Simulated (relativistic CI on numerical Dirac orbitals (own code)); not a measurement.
# Electric-dipole lines of Rn⁵⁶⁺

Computed by Dirac-Coulomb-Breit CI, orbitals from a KLI potential per configuration, a model potential for QED, unscaled Slater integrals (own radial code, finite nucleus).

Configuration list (outside the closed core [Ar]): 3d10 4s2, 3d10 4s 4p, 3d10 4p2, 3d10 4s 4d, 3d10 4s 4f, 3d10 4d2, 3d10 4p 4d, 3d10 4f2, 3d10 4p 4f, 3d10 4d 4f, 3d10 4s 5s, 3d10 4s 5p, 3d10 4s 5d, 3d10 4s 5f, 3d10 4s 5g, 3d10 4s 6s, 3d10 4s 6p, 3d10 4s 6d, 3d10 4s 6f, 3d9 4s2 4p, 3d10 4s 7s, 3d9 4s2 4d, 3d9 4s2 4f, 3d9 4s2 5s, 3d9 4s2 5p, 3d9 4s2 5d. Double excitations out of closed p, d and f shells are left out; levels of such configurations are missing from the list, as are those of other unlisted configurations, and high levels can miss mixing partners. These lack a partner that the ground configuration has and come out too high: 3d9 4s2 4p, 3d9 4s2 4d, 3d9 4s2 4f, 3d9 4s2 5s, 3d9 4s2 5p.

```tsv
λ vac (nm)	Lower	Upper	A (s⁻¹)	E lower (eV)	E upper (eV)
0.38471	3d10 4s2 1S_0 [1]	3d9 4s2 4f 1P°_1 [168]	8.13e+14	0.00	3222.79
0.40031	3d10 4s2 1S_0 [1]	3d9 4s2 4f 3D°_1 [160]	4.13e+14	0.00	3097.20
0.94480	3d10 4s 4d 3D_2 [10]	3d10 4s 5f 3F°_3 [96]	2.52e+13	544.90	1857.18
0.96962	3d10 4s 4d 3D_3 [11]	3d10 4s 5f 3F°_4 [97]	2.90e+13	585.35	1864.04
0.97700	3d10 4s 4d 1D_2 [12]	3d10 4s 5f 1F°_3 [98]	2.67e+13	595.84	1864.88
1.1056	3d10 4s 4f 3F°_3 [20]	3d10 4s 5g 3G_4 [100]	4.67e+13	795.65	1917.04
1.1062	3d10 4s 4f 3F°_2 [19]	3d10 4s 5g 3G_3 [99]	4.87e+13	795.32	1916.17
1.1153	3d10 4s 4f 3F°_4 [21]	3d10 4s 5g 3G_5 [101]	5.27e+13	807.55	1919.25
1.1176	3d10 4s 4f 1F°_3 [22]	3d10 4s 5g 1G_4 [102]	4.70e+13	813.17	1922.57
2.9375	3d10 4p2 1D_2 [8]	3d10 4p 4d 3F°_3 [26]	1.81e+12	477.60	899.68
2.9474	3d10 4s 4p 3P°_1 [3]	3d10 4s 4d 3D_2 [10]	3.10e+12	124.24	544.90
2.9504	3d10 4p2 3P_0 [4]	3d10 4p 4d 3D°_1 [14]	3.37e+12	261.85	682.08
3.3912	3d10 4s 4p 3P°_2 [5]	3d10 4p2 3P_2 [15]	1.60e+12	337.20	702.81
3.4569	3d10 4s2 1S_0 [1]	3d10 4s 4p 1P°_1 [6]	2.28e+12	0.00	358.65
3.4946	3d10 4s 4d 3D_2 [10]	3d10 4p 4d 3F°_3 [26]	2.32e+12	544.90	899.68
3.6026	3d10 4s 4p 1P°_1 [6]	3d10 4p2 3P_2 [15]	1.85e+12	358.65	702.81
3.6046	3d10 4s 4d 3D_3 [11]	3d10 4p 4d 3F°_4 [28]	1.66e+12	585.35	929.31
4.9724	3d10 4p2 3P_2 [15]	3d10 4p 4d 3D°_3 [33]	1.23e+12	702.81	952.16
4.9964	3d10 4s 4p 3P°_2 [5]	3d10 4s 4d 3D_3 [11]	6.48e+11	337.20	585.35
5.2401	3d10 4p 4d 3D°_3 [33]	3d10 4d2 3F_4 [50]	1.35e+12	952.16	1188.76
```

Terms are leading LS components. Brackets give the number of a level in order of energy, since labels repeat. The list gives strong lines, with weight on those to low levels, without lines whose two gauges differ by over a factor of 2.5, among the lowest 168 of 202 levels, so that lines to higher ones, which can be the strongest, are missing. Levels whose partners in the same complex of configurations lie outside the list can be far off, and so can their lines. Rates are taken at the computed energies, electric ones in the length gauge.

At this charge energies of transitions that change n are usually good to better than 1 %, and those within a shell (Δn = 0) to a few per cent.

LS names give the leading component of a level, which can be under half, so a name can repeat, a term be missing and a line seem to break the LS rules.

Run time: the run behind this needed 1.1 s (wall time) on one thread of AMD EPYC 9R45 (Zen 5). The host was shared with other jobs.
